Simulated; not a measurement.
input.yaml

```yaml
crystal:
  periodic: [false, false, false]
  atoms:
    - { symbol: "N", position_ang: [2.14451, -1.38811, 1.22997] }
    - { symbol: C, position_ang: [1.14098, -1.02574, 0.81682] }
    - { symbol: O, position_ang: [0.02918, -0.65423, 0.38018] }
    - { symbol: Si, position_ang: [-0.69132, 0.56629, -0.46414] }
    - { symbol: H, position_ang: [-1.19495, -0.10962, -1.6527] }
    - { symbol: H, position_ang: [-0.88875, -0.94442, 0.61105] }
    - { symbol: H, position_ang: [0.29688, 1.59528, -0.76783] }
basis:
  gaussian: { orbitals: def2-SVP }
hamiltonian:
  xc: pbe0
  dispersion: d4
relax:
  f_tol: 0.02
  max_steps: 50
output:
  orbitals: {}
```

Launched with:

```bash
$ dft run input.yaml --threads 1 --pin off --max-ram 2048MiB --backend cpu --events-out ev --progress --plain --runs-dir out
```

Hardware: 1 thread of Arm Neoverse V2, on a shared host.

Q: Roughly how long does this run take, and how much memory?

A: 39 s, with a peak of 0.16 GiB, for 16 ionic steps.
